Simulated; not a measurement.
Neutral bohrium, 107 electrons, occupied as [Rn] 5f14 6d5 7s2. Method: scalar-relativistic Kohn-Sham, PBE, spin-polarised, spherical densities, finite nucleus; open shells are filled with parallel spins first (spin-orbit coupling, left out, can overturn this in heavy ions); Fermi nuclear charge, rms radius 5.97 fm (estimated from 0.836 A^(1/3) + 0.57 fm); computed with a radial shooting solver on a logarithmic mesh with Libxc functionals.

Radial electron density D(r) = 4 pi r^2 rho(r):

```
   r/bohr * D(r) (the largest magnitude, 221, reaches the edge; | marks zero)
 0.001416 |                 *
 0.001949 |                       *
 0.002663 |                              *
 0.003668 |                                    *
 0.005011 |                                       *
   0.0069 |                                        *
 0.009427 |                                     *
  0.01298 |                                  *
  0.01788 |                                     *
  0.02442 |                                               *
  0.03363 |                                                      *
  0.04595 |                                                *
  0.06328 |                                           *
  0.08645 |                                                    *
    0.119 |                                                *
   0.1626 |                                   *
    0.224 |                                         *
    0.306 |                             *
   0.4214 |               *
   0.5757 |               *
   0.7928 |         *
    1.083 |     *
    1.492 |  *
    2.038 |*
    2.806 |*
    3.834 *
    5.279 *
    7.212 *
    9.932 *
```

D(r) has 5 maxima, at r = 0.00602, 0.0336, 0.0967, 0.229, 0.527 bohr, and minima at 0.0133, 0.0594, 0.165, 0.446 bohr, inside which lie 1.78, 10.57, 30.20, 62.93 electrons.

Cost: the calculation behind this took 0.53 s on one thread (processor not recorded).
